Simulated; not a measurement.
Input (B3LYP-D3(BJ)/def2-TZVP):

Input:
```yaml
crystal:
  periodic: [false, false, false]
  atoms:
    - {symbol: Ge, position_ang: [-0.29430425, -0.14364554, -0.29747364]}
    - {symbol: C, position_ang: [-0.76431859, -1.19589839, 1.32211380]}
    - {symbol: C, position_ang: [-0.24793375, 1.82454681, 0.07208237]}
    - {symbol: C, position_ang: [-1.75312732, -0.41688377, -1.62466847]}
    - {symbol: C, position_ang: [1.39013010, -0.78874245, -1.12853306]}
    - {symbol: H, position_ang: [-1.53525555, -0.69516585, 1.90051408]}
    - {symbol: H, position_ang: [-1.14465714, -2.16939128, 1.02833123]}
    - {symbol: H, position_ang: [0.10258564, -1.34727854, 1.95402464]}
    - {symbol: H, position_ang: [0.66378119, 2.27758024, -0.30553943]}
    - {symbol: H, position_ang: [-1.08543701, 2.30560917, -0.42395492]}
    - {symbol: H, position_ang: [-0.32487539, 2.04017654, 1.13302580]}
    - {symbol: H, position_ang: [-2.71001882, -0.09622667, -1.22257133]}
    - {symbol: H, position_ang: [-1.83941050, -1.46481364, -1.89721147]}
    - {symbol: H, position_ang: [-1.56488686, 0.14990834, -2.53205303]}
    - {symbol: H, position_ang: [1.23803270, -1.78218349, -1.53912372]}
    - {symbol: H, position_ang: [2.19127587, -0.84046499, -0.40127595]}
    - {symbol: H, position_ang: [1.69510598, -0.13344987, -1.93922314]}
    - {symbol: O, position_ang: [2.00725671, 0.42211171, 1.79509329]}
    - {symbol: H, position_ang: [1.51148579, 0.76137352, 2.54249643]}
    - {symbol: H, position_ang: [2.34085699, 1.18096927, 1.31283916]}
basis:
  gaussian:
    orbitals: def2-TZVP
hamiltonian:
  xc: b3lyp
  dispersion: d3bj
relax: {f_tol: 0.002, max_steps: 150}
```

Output:

```
Functional definition: B3LYP
integrals: 0.31 GiB planned
1876 factors; their error is unknown
0.35 GiB of the device are held for the grids
1.80 GiB of device memory are held for the factors and their scratch space
mean field: 1.97 GiB planned
mean field evaluation 1: about -62921.0892 eV, gradient 1.1e2 eV
mean field evaluation 2: about -62903.8949 eV, gradient 1.4e2 eV
mean field evaluation 4: about -62946.6458 eV, gradient 7.4e0 eV
mean field evaluation 8: about -62946.7566 eV, gradient 1.6e-1 eV
mean field evaluation 16: about -62946.9445 eV, gradient 3.4e-4 eV
mean field -62946.94448051 eV, -2313.2575426874 hartree, gradient 4.4e-5 eV, S^2 0.000000; 0 other end points of the search recorded, 0 dependent functions left out
the calculation of the forces begins
reference -62946.94482836 eV, -2313.2575554705 hartree; 39, 39 occupied and 248, 248 virtual orbitals, 1876 factors
relax step   1: F+E_penalty+E_count = -62947.69899037 eV  Δ(F+E_penalty+E_count) = +0.000e0 eV  max|allowed force component| = 3.729e-1 eV/Å  Δτ_max = 0.0000 Å  (29 SCF iters, accepted)
these checks for a lower state are left out or cut short: starts, cluster_reference, orbital_swaps, neighbouring_geometries, increment
integrals: 0.31 GiB planned
1876 factors; their error is unknown
0.34 GiB of the device are held for the grids
1.79 GiB of device memory are held for the factors and their scratch space
mean field: 1.95 GiB planned
mean field -62946.98862969 eV, -2313.2591651397 hartree, gradient 1.5e-5 eV, S^2 0.000000; 0 other end points of the search recorded, 0 dependent functions left out
the calculation of the forces begins
reference -62946.98897772 eV, -2313.2591779296 hartree; 39, 39 occupied and 248, 248 virtual orbitals, 1876 factors
relax step   2: F+E_penalty+E_count = -62947.73814960 eV  Δ(F+E_penalty+E_count) = -3.916e-2 eV  max|allowed force component| = 9.391e-1 eV/Å  Δτ_max = 0.1949 Å  (30 SCF iters, accepted)
these checks for a lower state are left out or cut short: starts, cluster_reference, orbital_swaps, neighbouring_geometries, increment
integrals: 0.31 GiB planned
1876 factors; their error is unknown
0.34 GiB of the device are held for the grids
1.79 GiB of device memory are held for the factors and their scratch space
mean field: 1.94 GiB planned
mean field evaluation 32: about -62947.0088 eV, gradient 1.4e-5 eV
mean field -62947.00877885 eV, -2313.2599056077 hartree, gradient 1.4e-5 eV, S^2 0.000000; 0 other end points of the search recorded, 0 dependent functions left out
the calculation of the forces begins
reference -62947.00912815 eV, -2313.2599184442 hartree; 39, 39 occupied and 248, 248 virtual orbitals, 1876 factors
relax step   3: F+E_penalty+E_count = -62947.75026740 eV  Δ(F+E_penalty+E_count) = -1.212e-2 eV  max|allowed force component| = 1.036e0 eV/Å  Δτ_max = 0.1951 Å  (30 SCF iters, accepted)
these checks for a lower state are left out or cut short: starts, cluster_reference, orbital_swaps, neighbouring_geometries, increment
integrals: 0.31 GiB planned
1876 factors; their error is unknown
0.34 GiB of the device are held for the grids
1.79 GiB of device memory are held for the factors and their scratch space
mean field: 1.94 GiB planned
mean field -62947.02270242 eV, -2313.2604172895 hartree, gradient 1.0e-5 eV, S^2 0.000000; 0 other end points of the search recorded, 0 dependent functions left out
the calculation of the forces begins
reference -62947.02304887 eV, -2313.2604300214 hartree; 39, 39 occupied and 248, 248 virtual orbitals, 1876 factors
relax step   4: F+E_penalty+E_count = -62947.76905638 eV  Δ(F+E_penalty+E_count) = -1.879e-2 eV  max|allowed force component| = 4.036e-1 eV/Å  Δτ_max = 0.2000 Å  (29 SCF iters, accepted)
these checks for a lower state are left out or cut short: starts, cluster_reference, orbital_swaps, neighbouring_geometries, increment
integrals: 0.31 GiB planned
1876 factors; their error is unknown
[...]
these checks for a lower state are left out or cut short: starts, cluster_reference, orbital_swaps, neighbouring_geometries, increment
integrals: 0.31 GiB planned
1876 factors; their error is unknown
0.34 GiB of the device are held for the grids
1.78 GiB of device memory are held for the factors and their scratch space
mean field: 1.92 GiB planned
mean field evaluation 384: about -62947.0794 eV, gradient 2.4e-5 eV
mean field -62947.07937390 eV, -2313.2624999281 hartree, gradient 2.4e-5 eV, S^2 0.000000; 0 other end points of the search recorded, 0 dependent functions left out
the calculation of the forces begins
reference -62947.07972986 eV, -2313.2625130092 hartree; 39, 39 occupied and 248, 248 virtual orbitals, 1876 factors
relax step  53: F+E_penalty+E_count = -62947.79805966 eV  Δ(F+E_penalty+E_count) = -7.515e-6 eV  max|allowed force component| = 6.908e-3 eV/Å  Δτ_max = 0.0108 Å  (30 SCF iters, accepted)
these checks for a lower state are left out or cut short: starts, cluster_reference, orbital_swaps, neighbouring_geometries, increment
integrals: 0.31 GiB planned
1876 factors; their error is unknown
0.34 GiB of the device are held for the grids
1.78 GiB of device memory are held for the factors and their scratch space
mean field: 1.91 GiB planned
mean field -62947.07930664 eV, -2313.2624974561 hartree, gradient 2.4e-5 eV, S^2 0.000000; 0 other end points of the search recorded, 0 dependent functions left out
the calculation of the forces begins
reference -62947.07966259 eV, -2313.2625105371 hartree; 39, 39 occupied and 248, 248 virtual orbitals, 1876 factors
relax step  54: F+E_penalty+E_count = -62947.79806188 eV  Δ(F+E_penalty+E_count) = -2.216e-6 eV  max|allowed force component| = 6.250e-3 eV/Å  Δτ_max = 0.0084 Å  (31 SCF iters, accepted)
these checks for a lower state are left out or cut short: starts, cluster_reference, orbital_swaps, neighbouring_geometries, increment
integrals: 0.31 GiB planned
1876 factors; their error is unknown
0.34 GiB of the device are held for the grids
1.78 GiB of device memory are held for the factors and their scratch space
mean field: 1.92 GiB planned
mean field -62947.07926944 eV, -2313.2624960891 hartree, gradient 2.4e-5 eV, S^2 0.000000; 0 other end points of the search recorded, 0 dependent functions left out
the calculation of the forces begins
reference -62947.07962540 eV, -2313.2625091704 hartree; 39, 39 occupied and 248, 248 virtual orbitals, 1876 factors
relax step  55: F+E_penalty+E_count = -62947.79806400 eV  Δ(F+E_penalty+E_count) = -2.126e-6 eV  max|allowed force component| = 3.080e-3 eV/Å  Δτ_max = 0.0031 Å  (32 SCF iters, accepted)
these checks for a lower state are left out or cut short: starts, cluster_reference, orbital_swaps, neighbouring_geometries, increment
integrals: 0.31 GiB planned
1876 factors; their error is unknown
0.34 GiB of the device are held for the grids
1.78 GiB of device memory are held for the factors and their scratch space
mean field: 1.92 GiB planned
mean field -62947.07929985 eV, -2313.2624972067 hartree, gradient 2.4e-5 eV, S^2 0.000000; 0 other end points of the search recorded, 0 dependent functions left out
the calculation of the forces begins
reference -62947.07965582 eV, -2313.2625102882 hartree; 39, 39 occupied and 248, 248 virtual orbitals, 1876 factors
relax step  56: F+E_penalty+E_count = -62947.79806487 eV  Δ(F+E_penalty+E_count) = -8.643e-7 eV  max|allowed force component| = 8.680e-4 eV/Å  Δτ_max = 0.0014 Å  (31 SCF iters, accepted)
these checks for a lower state are left out or cut short: starts, cluster_reference, orbital_swaps, neighbouring_geometries, increment
integrals: 0.31 GiB planned
1876 factors; their error is unknown
0.34 GiB of the device are held for the grids
1.78 GiB of device memory are held for the factors and their scratch space
mean field: 1.92 GiB planned
mean field -62947.07933480 eV, -2313.2624984912 hartree, gradient 2.4e-5 eV, S^2 0.000000; 0 other end points of the search recorded, 0 dependent functions left out
the calculation of the forces begins
reference -62947.07969078 eV, -2313.2625115732 hartree; 39, 39 occupied and 248, 248 virtual orbitals, 1876 factors
relax step  57: F+E_penalty+E_count = -62947.79806551 eV  Δ(F+E_penalty+E_count) = -6.383e-7 eV  max|allowed force component| = 2.556e-3 eV/Å  Δτ_max = 0.0025 Å  (31 SCF iters, accepted)
these checks for a lower state are left out or cut short: starts, cluster_reference, orbital_swaps, neighbouring_geometries, increment
integrals: 0.31 GiB planned
1876 factors; their error is unknown
0.34 GiB of the device are held for the grids
1.78 GiB of device memory are held for the factors and their scratch space
mean field: 1.92 GiB planned
mean field evaluation 416: about -62947.0793 eV, gradient 2.5e-4 eV
mean field -62947.07933468 eV, -2313.2624984867 hartree, gradient 2.4e-5 eV, S^2 0.000000; 0 other end points of the search recorded, 0 dependent functions left out
the calculation of the forces begins
reference -62947.07969068 eV, -2313.2625115695 hartree; 39, 39 occupied and 248, 248 virtual orbitals, 1876 factors
relax step  58: F+E_penalty+E_count = -62947.79806596 eV  Δ(F+E_penalty+E_count) = -4.527e-7 eV  max|allowed force component| = 1.774e-3 eV/Å  Δτ_max = 0.0022 Å  (32 SCF iters, accepted)
these checks for a lower state are left out or cut short: starts, cluster_reference, orbital_swaps, neighbouring_geometries, increment
integrals: 0.31 GiB planned
1876 factors; their error is unknown
0.34 GiB of the device are held for the grids
1.78 GiB of device memory are held for the factors and their scratch space
mean field: 1.92 GiB planned
mean field -62947.07935780 eV, -2313.2624993363 hartree, gradient 2.4e-5 eV, S^2 0.000000; 0 other end points of the search recorded, 0 dependent functions left out
the calculation of the forces begins
reference -62947.07971383 eV, -2313.2625124200 hartree; 39, 39 occupied and 248, 248 virtual orbitals, 1876 factors
relax step  59: F+E_penalty+E_count = -62947.79806632 eV  Δ(F+E_penalty+E_count) = -3.607e-7 eV  max|allowed force component| = 1.107e-3 eV/Å  Δτ_max = 0.0022 Å  (31 SCF iters, accepted)
these checks for a lower state are left out or cut short: starts, cluster_reference, orbital_swaps, neighbouring_geometries, increment
integrals: 0.31 GiB planned
1876 factors; their error is unknown
0.34 GiB of the device are held for the grids
1.78 GiB of device memory are held for the factors and their scratch space
mean field: 1.92 GiB planned
mean field -62947.07935807 eV, -2313.2624993464 hartree, gradient 2.4e-5 eV, S^2 0.000000; 0 other end points of the search recorded, 0 dependent functions left out
the calculation of the forces begins
reference -62947.07971413 eV, -2313.2625124311 hartree; 39, 39 occupied and 248, 248 virtual orbitals, 1876 factors
relax step  60: F+E_penalty+E_count = -62947.79806652 eV  Δ(F+E_penalty+E_count) = -2.036e-7 eV  max|allowed force component| = 5.314e-4 eV/Å  Δτ_max = 0.0024 Å  (32 SCF iters, accepted)
integrals: 0.31 GiB planned
1876 factors; their error is unknown
0.34 GiB of the device are held for the grids
1.78 GiB of device memory are held for the factors and their scratch space
mean field: 1.92 GiB planned
mean field evaluation 448: about -62946.8916 eV, gradient 1.5e-1 eV
mean field -62947.07935807 eV, -2313.2624993464 hartree, gradient 2.4e-5 eV, S^2 0.000000; 1 other end points of the search recorded, 0 dependent functions left out
the calculation of the forces begins
reference -62947.07971413 eV, -2313.2625124311 hartree; 39, 39 occupied and 248, 248 virtual orbitals, 1876 factors
Total energy: -62947.79842257 eV, -2313.2889244793 hartree
Atom 0 at    -0.434580    -0.160059    -0.376633 Å, force    -0.000241     0.000123     0.000483 eV/Å
Atom 1 at    -0.946475    -1.181497     1.223024 Å, force    -0.000008    -0.000128     0.000073 eV/Å
Atom 2 at    -0.339650     1.758873     0.072643 Å, force     0.000130     0.000338    -0.000247 eV/Å
Atom 3 at    -1.769922    -0.412448    -1.805095 Å, force     0.000245    -0.000026    -0.000013 eV/Å
Atom 4 at     1.320974    -0.783808    -1.023851 Å, force    -0.000031    -0.000356    -0.000531 eV/Å
Atom 5 at    -1.911971    -0.845490     1.603563 Å, force     0.000056     0.000007    -0.000118 eV/Å
Atom 6 at    -1.017795    -2.245593     0.994262 Å, force    -0.000029    -0.000068     0.000095 eV/Å
Atom 7 at    -0.192366    -1.039178     1.997212 Å, force     0.000022     0.000024    -0.000068 eV/Å
Atom 8 at     0.051671     2.336478    -0.766156 Å, force    -0.000051     0.000015     0.000076 eV/Å
Atom 9 at    -1.332160     2.140378     0.316291 Å, force     0.000023    -0.000054    -0.000005 eV/Å
Atom 10 at     0.303903     1.911005     0.939184 Å, force    -0.000097    -0.000089     0.000002 eV/Å
Atom 11 at    -2.752056    -0.069996    -1.476391 Å, force     0.000096     0.000005     0.000076 eV/Å
Atom 12 at    -1.846555    -1.466607    -2.074842 Å, force    -0.000025    -0.000040    -0.000072 eV/Å
Atom 13 at    -1.490621     0.150576    -2.696765 Å, force    -0.000013    -0.000006    -0.000095 eV/Å
Atom 14 at     1.230090    -1.785326    -1.446695 Å, force     0.000174     0.000518     0.000222 eV/Å
Atom 15 at     2.039682    -0.830963    -0.205425 Å, force    -0.000189     0.000027    -0.000227 eV/Å
Atom 16 at     1.707606    -0.121422    -1.799912 Å, force    -0.000090    -0.000247     0.000329 eV/Å
Atom 17 at     2.337916     0.467709     2.150033 Å, force     0.000121     0.000493    -0.000033 eV/Å
Atom 18 at     2.440173     1.154088     2.817676 Å, force     0.000010    -0.000359    -0.000469 eV/Å
Atom 19 at     2.478422     0.911412     1.306770 Å, force    -0.000102    -0.000177     0.000522 eV/Å
Dipole moment:     0.107217     0.355896     0.012601 e Å
```
